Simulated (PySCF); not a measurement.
The vertical singlet excitations below were computed for one of the candidates. Computed with TDDFT CAM-B3LYP/def2-SVPD, vertical, gas phase, core orbitals frozen in the response (PySCF). Geometries: PBE0-D3(BJ)/def2-SVP, one conformer each.

```
state  E (eV)       f  main configurations (H = HOMO, L = LUMO)
   S1    5.81  0.0017       H-1→L (41%), H-2→L (28%), H→L (20%)
   S2    5.92  0.0016       H→L (36%), H-1→L (30%), H-3→L (20%)
   S3    7.39  0.0008       H→L (37%), H-2→L (32%), H-3→L (11%)
   S4    7.73   0.014                  H→L+1 (57%), H-2→L (11%)
   S5    7.79  0.0006   H-3→L (25%), H-4→L (24%), H-1→L+1 (20%)
   S6    7.83   0.013    H-1→L+1 (35%), H-3→L (10%), H→L+4 (8%)
   S7    7.88  0.0010   H→L+2 (35%), H-4→L (26%), H-1→L+1 (10%)
   S8    7.90   0.026     H-4→L (29%), H→L+2 (28%), H-5→L (19%)
   S9    8.02  0.0040     H→L+2 (18%), H→L+4 (17%), H→L+3 (17%)
  S10    8.13  0.0004    H-1→L+2 (26%), H-6→L (12%), H-5→L (9%)
```

Triplets computed (Tamm–Dancoff): 5.33, 5.44, 7.27, 7.51 eV.

Orbital energies (eV): HOMO-3 -9.99, HOMO-2 -9.72, HOMO-1 -9.26, HOMO -9.05, LUMO 0.42, LUMO+1 1.26, LUMO+2 1.69.

Question: Which structure fits?
A. `C=C/C=C/C=C/OC=O`
B. `C1CC2CCC1CC2`
C. `B1CCC[C@@H](C2CC2)C1`

Answer: C. Its S1 lies at 5.81 eV; the nearest of the others has S1 at 4.60 eV. S1 is HOMO-1→LUMO (41%), HOMO-2→LUMO (28%), HOMO→LUMO (20%). Löwdin shares by element: HOMO carbon 50% or more (atoms not listed hold the other 50%); LUMO boron 47%, carbon 24% or more, hydrogen 9% or more (atoms not listed hold the other 21%). At the same level the other candidates give, for their lowest levels:
- `C=C/C=C/C=C/OC=O`: 4.60 eV (f 1.347); 5.72 eV (f 0.001); 6.00 eV (f 0.019); 6.19 eV (f 0.000); 6.34 eV (f 0.005); HOMO -7.35, LUMO -0.68 eV
- `C1CC2CCC1CC2`: 7.75 eV (f 0.000 summed over 2 states); 7.89 eV (f 0.000); 8.44 eV (f 0.000); 8.64 eV (f 0.124 summed over 2 states); 8.72 eV (f 0.002 summed over 3 states) [of 10 roots; the last level is left out, as the window may have cut its degenerate partner]; T1 7.57 eV; HOMO -9.32, LUMO 1.24 eV


Run times: 3 timed runs behind this (TDDFT CAM-B3LYP/def2-SVPD; inputs of 17 to 24 atoms) took 3.3 to 8.4 min of wall time each, on one thread of Arm Neoverse V2 (where recorded). Some hosts were shared with other jobs.
